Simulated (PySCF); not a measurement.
Species: C6H13PS.
Numbering: `[CH3:1][C@@H:2]1[CH2:3][CH2:4][CH2:5][CH2:6][P@H:7]1=[S:8]` (hydrogens: H9, H10, H11 on C1; H12 on C2; H13, H14 on C3; H15, H16 on C4; H17, H18 on C5; H19, H20 on C6; H21 on P7)

Geometry (PBE0-D3(BJ)/def2-SVP, Å), atoms numbered from 1 in this order:
```xyz
21
C6H13PS angstrom
C      2.6614    0.1505    0.7202
C      1.3268    0.2358   -0.0041
C      0.4556    1.4086    0.4530
C     -0.8591    1.5501   -0.3081
C     -1.7947    0.3576   -0.1303
C     -1.1993   -0.9507   -0.6436
P      0.4076   -1.3546    0.1300
S      1.3135   -2.9402   -0.5425
H      2.5166    0.0696    1.8100
H      3.2624    1.0530    0.5286
H      3.2310   -0.7283    0.3863
H      1.5111    0.3220   -1.0912
H      1.0471    2.3345    0.3505
H      0.2482    1.3053    1.5343
H     -1.3722    2.4674    0.0215
H     -0.6439    1.6879   -1.3828
H     -2.7475    0.5461   -0.6512
H     -2.0501    0.2514    0.9390
H     -1.8643   -1.8127   -0.4795
H     -0.9957   -0.9103   -1.7269
H      0.0686   -1.3664    1.5192
```

Level: PBE0/pcSseg-1 in PySCF, non-relativistic, on one gas-phase PBE0-D3(BJ)/def2-SVP geometry that isn't relaxed in the solvent. The solvent is an IEF-PCM continuum (van der Waals radii × 1.2). Only the electrostatic response of the medium enters.

Gas phase at PBE0/pcSseg-1: HOMO -6.37 eV, LUMO 0.63 eV, dipole 5.14 D.

Task: What does the continuum do to the energy, the frontier levels and the dipole at PBE0/pcSseg-1 in acetonitrile and dimethylsulfoxide?

Result: 
```tsv
solvent	ε	E(solvent) − E(gas) (kcal/mol)	polarisation term (kcal/mol)	distortion of the solute (kcal/mol)	HOMO (eV)	LUMO (eV)	dipole (D)
acetonitrile	35.69	-8.42	-11.05	2.63	-6.77	0.84	7.31
dimethylsulfoxide	46.83	-8.52	-11.21	2.69	-6.77	0.84	7.34
```

Polarisation term: ½ Σ q·V over the induced surface charges. Distortion: the rise of the solute's own energy as its density leaves the gas-phase optimum. From acetonitrile to dimethylsulfoxide the lowering changes by a factor 1.01, Onsager's factor (ε − 1)/(2ε + 1) by 1.01 and ε itself by 1.3.

Task: Which radius a makes the point-dipole formula ΔE = −[(ε − 1)/(2ε + 1)]·μ²/a³ give the value in dimethylsulfoxide, with the gas-phase dipole?

Result: μ = 2.020 au and |ΔE| = 0.01357 Eh give a = 2.78 Å; the farthest nucleus lies 3.36 Å from the centroid of the nuclei, so such a sphere wouldn't even hold the nuclei. The formula assumes a rigid point dipole at the centre of a sphere.

Task: Give the dipole vector in the frame of the coordinates (D, pointing from negative to positive charge), gas and dimethylsulfoxide.

Result: Gas (-2.21, 4.54, 0.92), solvent (-3.27, 6.38, 1.58). Its length changes by +43 % and its direction by 2°.

Task: Which Hirshfeld charges (PBE0/pcSseg-1) respond most in acetonitrile (means over atoms taken as equivalent)?

Result: 
```json
{"atoms": "S8", "environment": "sulfur bonded to P", "gas (e)": "-0.339", "solvent (e)": "-0.438", "change": "-0.099"}
{"atoms": "H21", "environment": "P–H hydrogen", "gas (e)": "-0.006", "solvent (e)": "+0.015", "change": "+0.021"}
{"atoms": "P7", "environment": "phosphorus bonded to 2 C, S and H", "gas (e)": "+0.315", "solvent (e)": "+0.331", "change": "+0.016"}
{"atoms": "H14", "environment": "methylene hydrogen", "gas (e)": "+0.034", "solvent (e)": "+0.041", "change": "+0.007"}
{"atoms": "H18", "environment": "methylene hydrogen", "gas (e)": "+0.037", "solvent (e)": "+0.043", "change": "+0.006"}
{"atoms": "C6", "environment": "sp3 carbon bound to phosphorus", "gas (e)": "-0.106", "solvent (e)": "-0.101", "change": "+0.005"}
{"atoms": "C2", "environment": "sp3 carbon bound to phosphorus", "gas (e)": "-0.060", "solvent (e)": "-0.054", "change": "+0.006"}
{"atoms": "H13", "environment": "methylene hydrogen", "gas (e)": "+0.044", "solvent (e)": "+0.050", "change": "+0.006"}
```

Task: How do the nuclear quadrupole coupling constants eQVzz/h respond in acetonitrile?

Result: 
```csv
nucleus,Q (barn),gas (MHz),solvent (MHz),η gas,η solvent
33S at S8,-0.06781,-37.95,-36.15,0.02,0.02
```

The run took 30 s on an Arm Neoverse V2 with one thread, shared host with 96 logical CPUs at a one-minute load of 10, and the process peaked at 1.3 GiB of memory. This is the whole shielding run at PBE0/pcSseg-1 in dimethylsulfoxide, SCF included.
